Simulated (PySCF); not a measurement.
Isomers of C3H7N. All species are isolated molecules in the gas phase. One relaxed conformer stands for each flexible species; it need not be the lowest. Strings in code marks are SMILES.

The numbers are results of PBE0-D3(BJ)/def2-TZVP (PySCF 2.14.0), not measurements. All candidates: neutral, multiplicity 1. 

| Quantity | Value |
|---|---|
| HOMO | -5.75 eV |
| HOMO–LUMO gap | 6.72 eV |

Q: Identify which member has these values.
A) `C=NCC` (C–N–C–C torsion 121°)
B) `[H]/N=C\CC` (C–C–C–N torsion 122°)
C) `C=CNC` (C–C–N–C torsion 152°)
D) `NC1CC1`

A: C, `C=CNC` (C–C–N–C torsion 152°). The others give `C=NCC` (C–N–C–C torsion 121°): -7.31 eV, 7.04 eV; `[H]/N=C\CC` (C–C–C–N torsion 122°): -7.46 eV, 7.44 eV; `NC1CC1`: -6.53 eV, 7.90 eV
